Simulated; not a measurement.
Po VII, configuration [Xe] 4f14 5d10 (the NIST ground configuration).

Method: scalar-relativistic Kohn-Sham, PBE, spin-polarised, spherical densities, finite nucleus; Fermi nuclear charge, rms radius 5.5628 fm; computed with a radial shooting solver on a logarithmic mesh with Libxc functionals.

Energy parts (Ry):
total: -44354.8961
kinetic: 50451.4985
electron-nucleus: -110567.9001
Hartree: 16562.7588
exchange-correlation: -801.2534

Orbitals (lengths in bohr, moments of r in powers of bohr; <r^-3> diverges for s and p1/2; r(max) is where P^2 peaks):
| orbital | occ. | eigenvalue (Ry) | r(max) | <r> | <r^2> | <r^-3> |
|---|---|---|---|---|---|---|
| 1s | 2 | -6856.079 | 0.009481 | 0.01554 | 0.0003356 | - |
| 2s | 2 | -1241.762 | 0.05526 | 0.06539 | 0.005075 | - |
| 2p | 6 | -1060.450 | 0.04622 | 0.05967 | 0.004359 | 32570 |
| 3s | 2 | -305.2986 | 0.1559 | 0.1687 | 0.03258 | - |
| 3p | 6 | -253.6498 | 0.1565 | 0.1711 | 0.03395 | 7626 |
| 3d | 10 | -202.4564 | 0.1275 | 0.1551 | 0.02814 | 911.3 |
| 4s | 2 | -74.95383 | 0.3496 | 0.3701 | 0.1545 | - |
| 4p | 6 | -58.02403 | 0.3696 | 0.3953 | 0.1775 | 1902 |
| 4d | 10 | -38.88422 | 0.3748 | 0.4142 | 0.1978 | 202.4 |
| 4f | 14 | -17.87479 | 0.3346 | 0.4286 | 0.2186 | 42.17 |
| 5s | 2 | -17.72543 | 0.7528 | 0.8081 | 0.7305 | - |
| 5p | 6 | -12.88862 | 0.8386 | 0.9159 | 0.9427 | 378.1 |
| 5d | 10 | -7.43955 | 0.9900 | 1.133 | 1.461 | 29.21 |

The highest occupied level is 5d at -101.22 eV. For comparison, the ionisation energy in NIST's Atomic Spectra Database is 108 eV (theoretical). In exact Kohn-Sham theory the highest level is minus the ionisation energy, but local and semilocal functionals leave it too shallow, through self-interaction and a potential that decays too fast; potentials with the right tail come closer.

Beside tabulated values, note that scalar-relativistic runs lack spin-orbit coupling.

Time and hardware: the run behind this took 0.27 s on one thread (processor not recorded).
